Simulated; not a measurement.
Compare A (`BC(=C)O[SiH2]F`) with its isomer B (`C[Si]1(F)CBO1`).

Calculated with an electronic-structure code (gas phase, PBE0-D4/def2-TZVP geometries, no zero-point term in ΔE). CCSD(T)/CBS is the MP2 limit (def2-TZVPP, def2-QZVPP) plus CCSD(T) − MP2 in def2-TZVPP, frozen cores. Functionals use def2-TZVPP. B3LYP here is the variant with VWN-RPA as its local correlation; programs differ in this. Each species was taken in one conformer, which may not be the lowest.

A:

Z-matrix (Å, degrees):
```
Si
O 1 1.640
F 1 1.589 2 104.5
H 1 1.479 2 111.5 3 116.4
H 1 1.479 2 111.5 3 -116.4
C 2 1.369 1 126.9 3 -180.0
C 6 1.342 2 118.1 1 -180.0
B 6 1.536 2 121.9 1 0.0
H 7 1.081 6 119.2 2 -180.0
H 7 1.085 6 122.0 2 0.0
H 8 1.192 6 119.3 2 180.0
H 8 1.199 6 120.8 2 -0.0
```

B:

```xyz
12

C    -0.8766   -0.7302    1.5149
Si    0.4575   -0.0692    0.4286
F     1.8597   -0.3644    1.1263
C     0.4323   -0.2108   -1.4138
B     0.2347    1.3640   -1.2208
O     0.3072    1.5885    0.1332
H    -0.7555   -1.8053    1.6664
H    -1.8595   -0.5512    1.0742
H    -0.8439   -0.2426    2.4924
H     1.3809   -0.4808   -1.8833
H    -0.3721   -0.7469   -1.9180
H     0.0352    2.2489   -2.0000
```

Which isomer does CCSD(T)/CBS put lower? Give the gap. (Estimate.)

The program gave: B, by 71.9 kcal/mol.

Give E(B) − E(A) in kcal/mol with B3LYP, B2PLYP, r2SCAN-D4, ωB97M-V, PBE-D4, PBE0-D4, HF/def2-TZVPP. (An estimate is asked.)

Computed: B3LYP -67.1, B2PLYP -69.7, r2SCAN-D4 -73.9, ωB97M-V -73.9, PBE-D4 -72.4, PBE0-D4 -74.9, HF/def2-TZVPP -63.6. None reverses the order clearly.

Largest T1 diagnostic: 0.013.

From PBE to PBE0 (25 % exact exchange), in def2-TZVPP and without D4, E(B) − E(A) moves by −2.6 kcal/mol. In def2-TZVPP, CCSD(T) changes the Hartree–Fock value by −7.5 kcal/mol (the triples alone add +0.1 kcal/mol) and MP2 changes it by −11.4 kcal/mol.

Wall times of runs on species here (12 atoms): PBE-D4/def2-TZVPP single point (2 runs), 2.5 to 3.3 s each; PBE0-D4/def2-TZVPP single point (2 runs), 2.9 to 3.9 s each; r2SCAN-D4/def2-TZVPP single point (2 runs), 4.3 to 6.5 s each; MP2/def2-QZVPP single point (2 runs), 26 to 32 s each; PBE0-D4/def2-TZVP relaxation (2 runs), 33 to 49 s each; CCSD(T)/def2-TZVPP single point (2 runs), 3.8 to 5.7 min each. They ran on 4 threads of Arm Neoverse V1 or Arm Neoverse V2. The hosts were shared with other jobs. The program was a development build.
